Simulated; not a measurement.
Values are calculated unless marked as measured or tabulated.
Be III, 2 electrons, occupied as 1s1.75 2p0.25 (fractional occupations, a model configuration). Level of theory: non-relativistic Kohn-Sham, TPSS, spin-polarised, spherical densities, point nucleus; open shells are filled with parallel spins first; meta-GGA in the generalised Kohn-Sham scheme (a radial shooting solver on a logarithmic mesh with Libxc functionals).

Unscreened Slater integrals over Kohn-Sham orbitals (eV). They are taken over the spin-up orbitals.

F0(2p,2p): 13.057
F2(2p,2p): 6.1784
F0(2p,1s): 18.022
G1(2p,1s): 2.2454
F0(1s,1s): 63.290

Derived for the open shells (J is the average intra-shell exchange parameter used in DFT+U). 2p: J = F2/5 = 1.236 eV.

The calculation behind this took 0.11 s (wall time) on one thread (processor not recorded).
